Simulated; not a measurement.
Values are calculated unless marked as measured or tabulated.
All-electron atom: Pt IV in [Xe] 4f14 5d7 (the NIST ground configuration).

Code: a radial shooting solver on a logarithmic mesh with Libxc functionals. Model: Dirac Kohn-Sham, Wu-Cohen GGA, spin-unpolarised, spherical densities, finite nucleus; open shells are shared between the two j in proportion to 2j + 1; Fermi nuclear charge, rms radius 5.427 fm.

Energy parts (Ry):
total: -36878.7815
kinetic: 42166.5189
electron-nucleus: -92514.7609
Hartree: 14179.0412
exchange-correlation: -709.5807

Orbitals (lengths in bohr, moments of r in powers of bohr; r(max) is where P^2 peaks; r(90%) holds 90 % of the orbital's charge):
| orbital | occ. | eigenvalue (Ry) | r(90%) | <1/r> | <r^2> | r(max) |
|---|---|---|---|---|---|---|
| 1s1/2 | 2 | -5755.038 | 0.0313 | 93.88 | 0.0004064 | 0.01062 |
| 2s1/2 | 2 | -1012.445 | 0.112 | 23.03 | 0.006147 | 0.06145 |
| 2p1/2 | 2 | -970.8873 | 0.0984 | 23.00 | 0.004356 | 0.04532 |
| 2p3/2 | 4 | -843.8083 | 0.110 | 18.86 | 0.005546 | 0.05259 |
| 3s1/2 | 2 | -239.7845 | 0.275 | 8.455 | 0.03996 | 0.1729 |
| 3p1/2 | 2 | -221.0405 | 0.266 | 8.372 | 0.03647 | 0.1614 |
| 3p3/2 | 4 | -193.1080 | 0.288 | 7.295 | 0.04292 | 0.1762 |
| 3d3/2 | 4 | -161.7365 | 0.261 | 7.192 | 0.03299 | 0.1374 |
| 3d5/2 | 6 | -155.7151 | 0.267 | 6.945 | 0.03475 | 0.1415 |
| 4s1/2 | 2 | -53.55680 | 0.596 | 3.573 | 0.1946 | 0.3904 |
| 4p1/2 | 2 | -45.58980 | 0.607 | 3.464 | 0.1989 | 0.3888 |
| 4p3/2 | 4 | -38.93364 | 0.656 | 3.090 | 0.2322 | 0.4194 |
| 4d3/2 | 4 | -25.84716 | 0.690 | 2.885 | 0.2467 | 0.4130 |
| 4d5/2 | 6 | -24.60934 | 0.706 | 2.798 | 0.2587 | 0.4225 |
| 4f5/2 | 6 | -7.89137 | 0.826 | 2.409 | 0.3193 | 0.3826 |
| 4f7/2 | 8 | -7.63722 | 0.838 | 2.374 | 0.3285 | 0.3872 |
| 5s1/2 | 2 | -10.05054 | 1.36 | 1.439 | 1.012 | 0.8691 |
| 5p1/2 | 2 | -7.49196 | 1.49 | 1.314 | 1.191 | 0.9199 |
| 5p3/2 | 4 | -6.37131 | 1.63 | 1.180 | 1.420 | 0.9994 |
| 5d3/2 | 2.8 | -2.92344 | 2.21 | 0.8902 | 2.469 | 1.208 |
| 5d5/2 | 4.2 | -2.80238 | 2.28 | 0.8610 | 2.621 | 1.243 |

The highest occupied level is 5d5/2 at -38.128 eV. For comparison, the ionisation energy in NIST's Atomic Spectra Database is 43 eV (theoretical). In exact Kohn-Sham theory the highest level is minus the ionisation energy, but local and semilocal functionals leave it too shallow, through self-interaction and a potential that decays too fast; potentials with the right tail come closer. The electron density at the nucleus is 1.973e+06 e/bohr^3.

Beside tabulated values, note that spin-unpolarised runs miss the spin-polarisation part of the exchange energy of open shells.

Cost: the run behind this took 0.17 s of wall time on one thread (processor not recorded).
